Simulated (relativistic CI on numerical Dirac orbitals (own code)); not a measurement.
# Og104+: sensitivity of the levels to the model

Base calculation: Dirac-Coulomb-Breit CI, orbitals from a KLI potential per configuration, model QED (radiative potential, 1s self-energy scaled to tabulated hydrogen-like ionisation energies up to Z = 110 and extrapolated), unscaled Slater integrals.

Configurations in the expansion (outside the closed core [Ne]): 3s²3p², 3s²3p3d, 3s3p³, 3s²3d², 3p⁴, 3s3p²3d, 3p²3d², 3s3p3d², 3p³3d, 3s²3d4s, 3s²3p4s, 3s²3d4p, 3s²3p4p, 3s3p3d4s, 3s²3p4d, 3s²3p4f, 3p³4s, 3s3p3d4p, 3s3p²4s, 3p³4p, 3s²4s², 3s3p²4p, 3p²3d4s, 3s²3p5s, 3s²4s4p, 3s3p²4d, 3p²3d4p, 3s²3p5p, 3s3p²4f, 3s²3p5d, 3s²4p², 3s²3p5f, 3s²3p5g, 3s3p4s², 3s²3p6s, 3s3p4s4p. Levels of other configurations are missing.

Variants: (1) configuration mixing switched off; (2) Breit term removed. Shifts of the energy above 3s²3p² ³P0, in eV, for the lowest level and the first level of each name with at least 55 % of one term (blank where a level changes its place among those of its configuration and J or its character, or is not in the variant):

| Level | Base | Δ(1) | Δ(2) |
| --- | --- | --- | --- |
| 3s²3p² ³P0 | 0.00 | 0.00 | 0.00 |
| 3s²3p² ³P1 | 4077.09 | -0.79 | +41.31 |
| 3s²3p² ¹D2 | 4089.58 | -0.02 | +43.76 |
| 3s²3p3d ³F°2 | 4470.70 | -2.67 | +47.95 |
| 3s²3p² ³P2 | 8190.35 | +4.97 | +81.30 |
| 3s²3p² ¹S0 | 8227.74 | +7.08 | +78.28 |
| 3s3p³ ³D°3 | 8495.82 | +4.52 | +60.62 |
| 3s3p³ ³P°0 | 8512.56 | +21.67 | +55.20 |
| 3s²3p3d ³P°0 | 8646.58 | -19.16 | +78.96 |
| 3s3p²3d ⁵D0 | 8842.46 | +0.08 | +53.49 |
| 3s²3p3d ³F°4 | 9272.42 | +2.12 | +99.21 |
| 3s²3p3d ³D°3 | 9325.02 | +0.38 | +98.02 |
| 3s²3p3d ¹P°1 | 9347.60 | +0.77 | +93.88 |
| 3s3p²3d ³G5 | 9572.55 | -3.64 | +79.37 |

At this charge energies of transitions that change n are usually good to better than 1 %, and those within a shell (Δn = 0) to a few per cent.

Ionisation energy from the two ground configurations alone: base 22512.3 eV; Breit term removed 22584 eV.

LS names give the leading component of a level, which can be under half, so a name can repeat, a term be missing and a line seem to break the LS rules.

Timing: 3 timed runs behind this needed 0.91 to 2.6 s of wall time each, on one thread (processor not recorded).
